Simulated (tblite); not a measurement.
Compound: C4H7AlCl2S.
Bonds: C1–C2 (double), C2–S3, S3–C4, C4–C5, C2–Al6, Al6–Cl7, Al6–Cl8. Hydrogens: H9, H10 on C1; H11, H12 on C4; H13, H14, H15 on C5.

Computed with GFN2-xTB (tblite), gas phase: L-BFGS steps from a force-field or distance-geometry start until the largest atomic force falls under 0.01 eV/Å.

Step 20: E = -697.7841 eV
```
atom  x, y, z in Å  |  force x, y, z in eV/Å
C1      1.4472    1.4751    1.3539    0.010   0.027   0.034
C2      1.1672    0.8517    0.2161    0.089  -0.014  -0.030
S3     -0.4633    1.0308   -0.5077   -0.097   0.004   0.020
C4     -1.1469   -0.4992    0.2354    0.049   0.020   0.024
C5     -2.5862   -0.6882   -0.1866   -0.075   0.021  -0.051
Al6     2.4851   -0.2493   -0.7988    0.012   0.008   0.001
Cl7     2.0166   -1.0785   -2.5882   -0.037   0.018   0.055
Cl8     4.3470   -0.4005    0.0044    0.000  -0.032   0.003
H9      0.7368    2.0999    1.8765   -0.039   0.026  -0.036
H10     2.4173    1.3682    1.8139    0.075  -0.011   0.004
H11    -1.0699   -0.3781    1.3174    0.004  -0.049  -0.012
H12    -0.5100   -1.3325   -0.0826    0.010   0.022  -0.013
H13    -3.1740    0.1731    0.1167   -0.050   0.040   0.019
H14    -2.6663   -0.7887   -1.2650    0.042  -0.014  -0.051
H15    -3.0049   -1.5759    0.2785    0.007  -0.068   0.036
```

Step 21: E = -697.7858 eV
```
atom  x, y, z in Å  |  force x, y, z in eV/Å
C1      1.4540    1.4855    1.3548    0.002   0.016   0.039
C2      1.1628    0.8506    0.2254    0.101   0.020  -0.006
S3     -0.4682    1.0345   -0.4971   -0.061   0.019   0.051
C4     -1.1434   -0.5016    0.2358    0.001  -0.015   0.013
C5     -2.5809   -0.6916   -0.1909   -0.113   0.017  -0.058
Al6     2.4721   -0.2553   -0.7946    0.004   0.010   0.003
Cl7     2.0008   -1.0772   -2.5865   -0.040   0.017   0.056
Cl8     4.3353   -0.4076    0.0039    0.014  -0.036   0.007
H9      0.7529    2.1226    1.8759   -0.044   0.014  -0.056
H10     2.4232    1.3732    1.8168    0.067  -0.015  -0.027
H11    -1.0736   -0.3928    1.3202    0.034  -0.037  -0.041
H12    -0.5073   -1.3318   -0.0919    0.033   0.026   0.009
H13    -3.1697    0.1697    0.1095   -0.063   0.050   0.036
H14    -2.6606   -0.7910   -1.2690    0.057  -0.018  -0.068
H15    -3.0019   -1.5794    0.2717    0.007  -0.070   0.043
```

Problem. Estimate the geometry and energy of step 22. (The exact step hangs on the optimiser's Hessian estimate; all steps are aligned on step 21, rigid shifts and turns removed.)

Solution. E = -697.7879 eV, largest force 0.129 eV/Å
```
atom  x, y, z in Å  |  force x, y, z in eV/Å
C1      1.4628    1.4985    1.3565   -0.001  -0.003   0.030
C2      1.1588    0.8500    0.2370    0.079   0.071   0.026
S3     -0.4751    1.0395   -0.4828    0.009   0.036   0.095
C4     -1.1397   -0.5050    0.2361   -0.071  -0.054  -0.012
C5     -2.5761   -0.6956   -0.1970   -0.120   0.004  -0.046
Al6     2.4561   -0.2625   -0.7891    0.001   0.015   0.012
Cl7     1.9804   -1.0752   -2.5833   -0.045   0.011   0.047
Cl8     4.3208   -0.4171    0.0032    0.032  -0.042   0.012
H9      0.7721    2.1510    1.8740   -0.039  -0.008  -0.076
H10     2.4319    1.3791    1.8199    0.040  -0.011  -0.061
H11    -1.0773   -0.4117    1.3230    0.062  -0.021  -0.068
H12    -0.5031   -1.3304   -0.1031    0.051   0.031   0.032
H13    -3.1654    0.1663    0.1011   -0.067   0.038   0.042
H14    -2.6525   -0.7942   -1.2754    0.062  -0.018  -0.067
H15    -2.9980   -1.5847    0.2638    0.007  -0.048   0.033
```

The energy changes by -0.0021 eV. The first-order estimate −F·Δx gives -0.0028 eV and the mean of the old and new forces, exact on a quadratic surface, -0.0021 eV. The step makes an angle of 81° with the force vector and moves no atom by more than 0.034 Å.

The cost below is that of the whole relaxation. The run took 2.1 s of wall time on Arm Neoverse N1, one thread, no GPU, on a shared host.
